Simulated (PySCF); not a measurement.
Computed structure and properties of Lu(OCH3)3

System: Lu(OCH3)3 (singlet in the valence; each metal's 4f electrons, 14 of them, lie in its core potential, out of spins and levels); start: displaced along the imaginary mode (C3). Method: PySCF 2.14.0, RKS B3LYP, Lu lcecp-1-SVP with ECP60, O def2-SVP, C def2-SVP, H def2-SVP; non-relativistic Hamiltonian with scalar-relativistic core potentials where named; density fitting; no spin-orbit coupling.

Input of the relaxation:

```python
mol = gto.M(atom='''
Lu    -0.00000    -0.00000    -0.00267
O      2.01443     0.00335     0.00105
C      3.40158    -0.00104     0.00905
H      3.81812     0.30654    -1.00004
H      3.81116     0.72308     0.78005
H      3.81389    -1.03024     0.25000
O     -1.01012     1.74287     0.00105
C     -1.69989     2.94637     0.00905
H     -2.17453     3.15332    -1.00004
H     -2.53178     2.93903     0.78005
H     -1.01474     3.81805     0.25000
O     -1.00431    -1.74622     0.00105
C     -1.70169    -2.94533     0.00905
H     -1.64359    -3.45986    -1.00004
H     -1.27938    -3.66210     0.78005
H     -2.79916    -2.78781     0.25000''',
    basis={'Lu': 'lcecp-1-SVP', 'O': 'def2-SVP', 'C': 'def2-SVP', 'H': 'def2-SVP'},
    ecp={'Lu': 'lcecp-1-SVP'},
    charge=0, spin=0)
mf = dft.RKS(mol, xc='B3LYP')
mf.grids.atom_grid = (50, 194)  # f atoms: unpruned, at least (60, 302)
mf = mf.density_fit()  # fitting sets: Lu AutoAux, O def2-universal-JKFIT, C def2-universal-JKFIT, H def2-universal-JKFIT
mf.conv_tol = 1e-08; mf.max_cycle = 55
mf.kernel(dm0)  # dm0: converged density of the start geometry
# quasi-Newton relaxation in Cartesian coordinates to a largest gradient under 0.00045 Eh/bohr, steps kept in the point group
```

Run from Python with OMP_NUM_THREADS=4; the lines above give its settings. Where DIIS fails, smearing, a level shift and second-order steps follow.
It took 26 s on 4 threads of Arm Neoverse V2 (shared host), from the converged density of the start.

Course of the relaxation:

```csv
step,energy above end (eV),largest force component within the symmetry (eV/Å)
0,0.0955,0.730
1,0.0011,0.120
2,0.0000,0.034
3,0.0000,0.004
```

Relaxed geometry (C3):

```xyz
16

Lu    0.0000    0.0000   -0.0099
O     2.0144    0.0044   -0.0015
C     3.4015   -0.0005    0.0096
H     3.8211    0.2990   -0.9718
H     3.8106    0.7038    0.7617
H     3.8114   -1.0035    0.2446
O    -1.0110    1.7423   -0.0015
C    -1.7003    2.9461    0.0096
H    -2.1694    3.1597   -0.9718
H    -2.5148    2.9482    0.7617
H    -1.0366    3.8025    0.2446
O    -1.0034   -1.7467   -0.0015
C    -1.7012   -2.9455    0.0096
H    -1.6516   -3.4586   -0.9718
H    -1.2958   -3.6519    0.7617
H    -2.7748   -2.7990    0.2446
```

```csv
contact,Å
Lu1–O2 (OCH3),2.014
Lu1–O7 (OCH3),2.014
Lu1–O12 (OCH3),2.014
```

On the finer grid (75, 302):

```yaml
HOMO: -6.73 eV
LUMO: -1.84 eV
Dipole_about_the_centre_of_mass: 0.05 D
Set_of_Mulliken_populations_of_Lu1_outside_the_core_potential: s 2.19, p 6.39, d 1.25, f 0.08
D3_BJ_dispersion_energy_not_in_the_energies: -0.453 eV
```

```tsv
atom	Mulliken (e)	Löwdin (e)	spin (e)
Lu1	1.09	0.63	0.00
O2	-0.56	-0.30	0.00
C3	0.22	0.08	0.00
H4	-0.01	0.01	0.00
H5	-0.01	0.01	0.00
H6	-0.01	0.01	0.00
O7	-0.56	-0.30	0.00
C8	0.22	0.08	0.00
H9	-0.01	0.01	0.00
H10	-0.01	0.01	0.00
H11	-0.01	0.01	0.00
O12	-0.56	-0.30	0.00
C13	0.22	0.08	0.00
H14	-0.01	0.01	0.00
H15	-0.01	0.01	0.00
H16	-0.01	0.01	0.00
```

The 4f levels lie in the core potential and are missing.

On the grid (50, 194), as all that follows. Harmonic modes: 3 unstable but soft, so probably a saddle point, though modes this soft are near the noise (counted below −25 cm⁻¹); lowest -34 cm⁻¹ (negative: unstable), highest 3016 cm⁻¹, zero-point energy 3.310 eV.

Taking off one OCH3 (charge -1, singlet; the rest: singlet) in vacuum, both parts rigid, costs 10.37 eV; the small basis without counterpoise inflates it. Most of it is the attraction of opposite charges; other ways to part are cheaper, and one spin state was tried for the rest.

Rigid scan of OCH3 along the line from its metal:

(distance to O2 (Å), energy (eV)): (1.71, 1.494), (1.81, 0.563), (1.91, 0.120), (2.01, 0.000), (2.11, 0.089), (2.21, 0.309), (2.41, 0.950), (2.71, 2.038), (3.11, 3.339), (3.61, 4.450)

One start shape was tried, so this needn't be the lowest isomer.

An lcecp potential fixes the number of 4f electrons, so in runs with it no electron can move into or out of that shell.
